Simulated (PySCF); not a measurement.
Isomers of C6H9NO, mass 111.068 u with the commonest isotopes. Method used: CAM-B3LYP/def2-SVPD in PySCF (dipole) on a GFN2-xTB geometry, gas phase. One conformer each, none proved a minimum here; rigid rotors.

Problem. Order these by rotational constant C, smallest first.
A. `[CH2:1]=[CH:2][C:3](=[CH2:4])[CH2:5][C:6]([NH2:7])=[O:8]` with C1–C2–C3–C4 -174°, C2–C3–C5–C6 -69°, C3–C5–C6–N7 -48°, C5–C6–N7–H 7° and 178°
B. `[CH3:1][NH:2][c:3]1[cH:4][cH:5][o:6][c:7]1[CH3:8]` with C1–N2–C3–C4 28°
C. `[CH3:1][C:2]#[C:3][C@H:4]([CH3:5])[NH:6][CH:7]=[O:8]` with C3–C4–N6–C7 -126°, C4–N6–C7–O8 0°
D. `[CH2:1]=[C:2]([CH3:3])/[CH:4]=[CH:5]\[NH:6][CH:7]=[O:8]` with C1–C2–C4–C5 180°, C4–C5–N6–C7 180°, C5–N6–C7–O8 0°

Solution. D (825.6 MHz), C (860.5 MHz), B (1204 MHz), A (1309 MHz).

Problem. Order these by rotational constant B, largest first.
A. `[CH2:1]=[C:2]([CH3:3])/[CH:4]=[CH:5]\[NH:6][CH:7]=[O:8]` with C1–C2–C4–C5 180°, C4–C5–N6–C7 180°, C5–N6–C7–O8 0°
B. `[CH2:1]=[CH:2][C:3](=[CH2:4])[CH2:5][C:6]([NH2:7])=[O:8]` with C1–C2–C3–C4 -174°, C2–C3–C5–C6 -69°, C3–C5–C6–N7 -48°, C5–C6–N7–H 7° and 178°
C. `[CH3:1][CH2:2][CH2:3][c:4]1[n:5][cH:6][cH:7][o:8]1` with C1–C2–C3–C4 67°, C2–C3–C4–N5 -102°
D. `[CH3:1][C:2]#[C:3][C@H:4]([CH3:5])[NH:6][CH:7]=[O:8]` with C3–C4–N6–C7 -126°, C4–N6–C7–O8 0°
E. `[CH3:1][NH:2][c:3]1[cH:4][cH:5][o:6][c:7]1[CH3:8]` with C1–N2–C3–C4 28°

Solution. E (1817 MHz), B (1721 MHz), C (1412 MHz), D (994.5 MHz), A (944.9 MHz).

Problem. Order these by rotational constant A, largest first.
A. `[CH3:1][C:2]#[C:3][C@H:4]([CH3:5])[NH:6][CH:7]=[O:8]` with C3–C4–N6–C7 -126°, C4–N6–C7–O8 0°
B. `[CH3:1][NH:2][c:3]1[cH:4][cH:5][o:6][c:7]1[CH3:8]` with C1–N2–C3–C4 28°
C. `[CH2:1]=[CH:2][C:3](=[CH2:4])[CH2:5][C:6]([NH2:7])=[O:8]` with C1–C2–C3–C4 -174°, C2–C3–C5–C6 -69°, C3–C5–C6–N7 -48°, C5–C6–N7–H 7° and 178°
D. `[CH3:1][CH2:2][CH2:3][c:4]1[n:5][cH:6][cH:7][o:8]1` with C1–C2–C3–C4 67°, C2–C3–C4–N5 -102°
E. `[CH2:1]=[C:2]([CH3:3])/[CH:4]=[CH:5]\[NH:6][CH:7]=[O:8]` with C1–C2–C4–C5 180°, C4–C5–N6–C7 180°, C5–N6–C7–O8 0°

Solution. E (6278 MHz), D (4537 MHz), A (3746 MHz), B (3348 MHz), C (2837 MHz).

| SMILES | point group | Ia (u·Å²) | Ib (u·Å²) | Ic (u·Å²) | κ | μa (D) | μb (D) | μc (D) |
| --- | --- | --- | --- | --- | --- | --- | --- | --- |
| C=CC(=C)CC(N)=O | C1 | 178.13 | 293.67 | 386.07 | -0.46 | 2.54 | 2.26 | 1.59 |
| CNc1ccoc1C | C1 | 150.94 | 278.18 | 419.61 | -0.43 | 1.37 | 0.56 | 0.72 |
| C=C(C)/C=C\NC=O | Cs | 80.51 | 534.87 | 612.17 | -0.96 | 2.78 | 2.64 | 0.01 |
| CCCc1ncco1 | C1 | 111.39 | 357.87 | 390.63 | -0.93 | 0.01 | 1.14 | 0.69 |
| CC#C[C@H](C)NC=O | C1 | 134.92 | 508.17 | 587.30 | -0.91 | 3.08 | 1.04 | 2.81 |

Run times: 5 timed runs behind this (TDDFT CAM-B3LYP/def2-SVPD; inputs of 17 atoms) took 33 s to 2.2 min of wall time each (median 60 s), on one thread of AMD EPYC 9B45 or Arm Neoverse V2 (where recorded). Some hosts were shared with other jobs.
